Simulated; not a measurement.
Reaction (redistribution): `[GaH2][CH2][GeH3]` + `BN[SiH2]F` → `B[NH][GaH2]` + `F[SiH2][CH2][GeH3]`

Isolated molecules relaxed with PBE0-D4/def2-TZVP; ΔE leaves out vibrations. CBS: MP2 limit from def2 TZ/QZ plus the TZ coupled-cluster correction, frozen cores. DFT in def2-TZVPP. HSE06 is defined as in plane-wave codes. For Ga, Ge outer-core shells are correlated without core-valence functions, which leaves a few kJ/mol of doubt a bond. Scalar relativity is left out up to krypton. Each species was taken in one conformer, which may not be the lowest.

`[GaH2][CH2][GeH3]`:

Z-matrix (Å, degrees):
```
C
Ge 1 1.959
Ga 1 1.962 2 112.4
H 1 1.093 2 107.1 3 -121.7
H 1 1.093 2 107.1 3 121.6
H 2 1.540 1 111.0 3 -179.9
H 2 1.541 1 110.3 3 59.8
H 2 1.541 1 110.3 3 -59.6
H 3 1.571 1 119.8 2 89.4
H 3 1.571 1 119.8 2 -89.0
```

`BN[SiH2]F`:

Z-matrix (Å, degrees):
```
Si
N 1 1.727
F 1 1.598 2 110.7
H 1 1.480 2 109.5 3 -116.8
H 1 1.475 2 108.4 3 118.5
B 2 1.404 1 125.5 3 -100.6
H 2 1.011 1 117.4 3 78.3
H 6 1.197 2 118.6 1 -0.9
H 6 1.196 2 119.8 1 179.4
```

`B[NH][GaH2]`:

```xyz
8

B     0.533    0.628   -1.153
N    -0.438    0.386   -0.175
Ga   -0.273   -0.827    1.218
H     0.335    1.435   -2.020
H     1.565    0.016   -1.109
H    -1.296    0.916   -0.238
H     1.063   -1.623    1.282
H    -1.489   -0.933    2.194
```

`F[SiH2][CH2][GeH3]`:

Z-matrix (Å, degrees):
```
Si
C 1 1.849
F 1 1.604 2 110.2
H 1 1.484 2 111.0 3 118.7
H 1 1.484 2 110.9 3 -118.7
Ge 2 1.964 1 113.7 3 179.8
H 2 1.094 1 109.8 3 59.0
H 2 1.094 1 109.9 3 -59.3
H 6 1.538 2 110.0 1 60.4
H 6 1.537 2 109.5 1 -179.6
H 6 1.538 2 110.0 1 -59.7
```

| level | ΔE (eV) |
| --- | --- |
| r2SCAN-D4 | 0.01 |
| r2SCANh-D4 | 0.01 |
| HSE06-D4 | 0.02 |
| RPA@PBE/def2-TZVPP | 0.01 |
| MP2/def2-SVP | -0.06 |
| CCSD(T)/def2-SVP | -0.06 |
| MP2/def2-TZVPP | 0.02 |
| CCSD(T)/def2-TZVPP | 0.01 |

**Question.** What does CCSD(T)/CBS give? (Estimate.)

**Answer.** Computed: +0.03 eV. The listed levels differ from it by -0.02, -0.02, -0.01, -0.02, -0.09, -0.09, -0.01, -0.02 eV.

Largest T1 diagnostic among the species: 0.013.

At CCSD(T), def2-SVP lies −0.09 eV from the extrapolated value and def2-TZVPP −0.02 eV. From BLYP to BHLYP (50 % exact exchange), in def2-TZVPP and without D4, ΔE moves by +0.03 eV. Leaving LDA and LC-ωPBE aside and taking each functional with its dispersion term where it has one, the values, not all of them listed here, spread over 0.05 eV, from PBE-D4 to BHLYP-D4.

CCSD(T)/CBS has its own doubt, a few kJ/mol and more with outer-core shells, so smaller differences from it don't rank the levels.

Wall-clock times of runs on species here (8 to 11 atoms): LC-wPBE/def2-TZVPP single point (3 runs), 1 to 2.5 s each; PBE0-D4/def2-TZVPP single point (4 runs), 1.1 to 2.8 s each; CCSD(T)/def2-SVP single point (4 runs), 2.4 to 5.5 s each; r2SCANh-D4/def2-TZVPP single point (4 runs), 1.6 to 4.7 s each; PBE0-D4/def2-TZVP relaxation (4 runs), 17 to 29 s each; PBE0-D4/def2-TZVP vibrational analysis (4 runs), 45 s to 2.2 min each. They ran on 2 to 4 threads of various AMD EPYC and Arm Neoverse processors (where recorded). Some hosts were shared, so the times are rough. The program was a development build.
